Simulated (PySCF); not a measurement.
Method: PBE-D3(BJ)/def2-TZVP // B3LYP-D3(BJ)/def2-TZVP (PySCF 2.14.0). Isolated molecules, 0 K electronic values unless said otherwise. One relaxed conformer stands for a flexible species; it need not be the lowest. Excitations are Tamm–Dancoff values on a coarser integration grid. The basis has no diffuse functions, so Rydberg states are missing or too high.

Reference species (SMILES): `O/[SiH]=C/C` (C–Si–O–H torsion 0°) (neutral, multiplicity 1).

| Property | Result |
|---|---|
| S1 oscillator strength | 0.013 |
| S1 excitation (TDA) | 4.16 eV |
| HOMO–LUMO gap | 3.73 eV |

Changed species: `C[Si@@H]1CO1`.

### Question
Predict the effect on the S1 oscillator strength, S1 excitation (TDA) and HOMO–LUMO gap.

### Answer
the S1 oscillator strength is nearly the same; the S1 excitation (TDA) goes up by 1.57 eV, to 5.73 eV; the HOMO–LUMO gap goes up by 1.67 eV, to 5.40 eV.
